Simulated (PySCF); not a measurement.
Series: strange bonding at carbon and silicon. Isolated molecules, 0 K electronic values unless said otherwise. Each species was relaxed from one start; no search for lower structures was made at this level. The disilyne relaxed to a folded form in which each silyl group leans over the central Si–Si bond, close to both central silicons, and not to the open chain that its SMILES suggests. Strings in code marks are SMILES.

The HOMO from two functionals at the same geometries (B3LYP-D3(BJ)/def2-SVP), both in PySCF: PBE-D3(BJ)/def2-SVP and ωB97X-D3(BJ)/def2-SVP. 

```json
[
 {"species": "[1.1.1]propellane `C1C23CC12C3`", "PBE-D3(BJ)/def2-SVP (eV)": "-6.27"},
 {"species": "pentasila[1.1.1]propellane `[SiH2]1[Si]23[SiH2][Si]12[SiH2]3`", "PBE-D3(BJ)/def2-SVP (eV)": "-6.19"},
 {"species": "disilyne with silyl groups `[SiH3][Si]#[Si][SiH3]`", "PBE-D3(BJ)/def2-SVP (eV)": "-5.27"},
 {"species": "twistane `C1CC2CC3CCC2CC13`", "PBE-D3(BJ)/def2-SVP (eV)": "-6.26"}
]
```

Question: What does ωB97X-D3(BJ)/def2-SVP give for each?

Answer: 
- [1.1.1]propellane `C1C23CC12C3`: -9.79
- pentasila[1.1.1]propellane `[SiH2]1[Si]23[SiH2][Si]12[SiH2]3`: -9.04
- disilyne with silyl groups `[SiH3][Si]#[Si][SiH3]`: -8.37
- twistane `C1CC2CC3CCC2CC13`: -9.98
Over these rows, drawn at random from the members with no instability flagged (it was tested for open shells, ions and some series alone), PBE minus ωB97X-D3(BJ): mean +3.30 eV, from +2.85 eV to +3.72 eV.
